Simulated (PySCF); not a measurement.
Radial density of Np(55+) (neptunium, charge +55)

UHF, [Kr] 4d2, high-spin 3F determinant. All numbers are calculated (PySCF 2.14, scalar relativity by spin-free X2C-1e, in an uncontracted even-tempered set (18 s from 8 bohr⁻², ratio 2.5; 14 p from 10 bohr⁻², ratio 2.5; 8 d from 10 bohr⁻², ratio 2.5; 4 f from 42 bohr⁻², ratio 2.7; 3 g from 63 bohr⁻², ratio 2.7)).

```csv
r (bohr),4πr²ρ (e/bohr),4πr²(ρα − ρβ)
0.0120,128.0,0.0048
0.0202,123.2,0.0599
0.0340,175.0,0.4990
0.0573,153.5,2.3677
0.0963,152.9,3.5003
0.162,111.1,0.0051
0.272,54.42,8.6766
0.458,11.00,2.1664
0.771,0.04118,0.0127
```

Densities and radii are taken from the X2C orbitals without a picture-change correction, which distorts them close to the nucleus.

Spin-orbit coupling is strong in this species (close to jj coupling), so the high-spin LS determinant is a model state, not a physical level.
